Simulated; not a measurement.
```yaml
crystal:
  periodic: [false, false, false]
  atoms:
    - {symbol: Li, position_ang: [-2.677696, 0.710310, -0.119111]}
    - {symbol: F, position_ang: [-2.566213, -0.601412, 1.114739]}
    - {symbol: Li, position_ang: [-1.685554, 0.614381, 2.115800]}
    - {symbol: F, position_ang: [-1.880407, 1.951384, 0.919918]}
    - {symbol: Li, position_ang: [-0.429003, 2.722752, 0.307400]}
    - {symbol: F, position_ang: [0.119938, 2.494980, -1.396202]}
    - {symbol: Li, position_ang: [-0.691326, 1.276323, -2.362465]}
    - {symbol: F, position_ang: [-2.188987, 0.453116, -1.783830]}
    - {symbol: Li, position_ang: [-1.326103, -1.080207, -2.183431]}
    - {symbol: F, position_ang: [0.133117, -0.253267, -2.848619]}
    - {symbol: F, position_ang: [-1.194344, -2.390195, -1.024300]}
    - {symbol: Li, position_ang: [-1.716217, -2.070867, 0.673064]}
    - {symbol: F, position_ang: [-0.117878, -2.494853, 1.395267]}
    - {symbol: Li, position_ang: [0.428277, -2.722708, -0.309191]}
    - {symbol: Li, position_ang: [0.692572, -1.276682, 2.362706]}
    - {symbol: F, position_ang: [-0.133346, 0.252080, 2.848317]}
    - {symbol: Li, position_ang: [1.325217, 1.080491, 2.183429]}
    - {symbol: F, position_ang: [1.193023, 2.390919, 1.024942]}
    - {symbol: Li, position_ang: [1.717167, 2.071600, -0.671657]}
    - {symbol: F, position_ang: [2.189709, -0.452188, 1.784420]}
    - {symbol: Xx, position_ang: [1.685601, -0.614082, -2.115999]}
    - {symbol: F, position_ang: [1.880349, -1.951784, -0.920913]}
    - {symbol: Li, position_ang: [2.676748, -0.711305, 0.119380]}
    - {symbol: F, position_ang: [2.565376, 0.601216, -1.113656]}
basis:
  gaussian: {orbitals: cc-pVDZ, fitting: {mean_field: cc-pVTZ-jkfit}, nuclear_model: gaussian}
total_charge: 1
magnetization: {spin_polarized: true, initial_magnetization: 1}
hamiltonian: {xc: {name: HF}}
scf: {omitted_lower_state_checks: [starts]}
```

```sh
$ dft run in.yaml --threads 4 --pin off --events-out ev --progress --plain --max-ram 6963MiB
```

Output, abridged:

```
Error: YAML parse error: error: line 24 column 16: `Xx` is not an element symbol (H … Og, case-exact)
22 |     - {symbol: Li, position_ang: [1.717167, 2.071600, -0.671657]}
23 |     - {symbol: F, position_ang: [2.189709, -0.452188, 1.784420]}
24 |     - {symbol: Xx, position_ang: [1.685601, -0.614082, -2.115999]}
25 |     - {symbol: F, position_ang: [1.880349, -1.951784, -0.920913]}
26 |     - {symbol: Li, position_ang: [2.676748, -0.711305, 0.119380]}
```

In this input an element symbol is wrong. The program refused the input.

Run time: the run behind this (24 atoms in its input) lasted 0.05 s of wall time on 4 threads of Arm Neoverse V2. The host was shared, so the time is rough. The program was a development build.
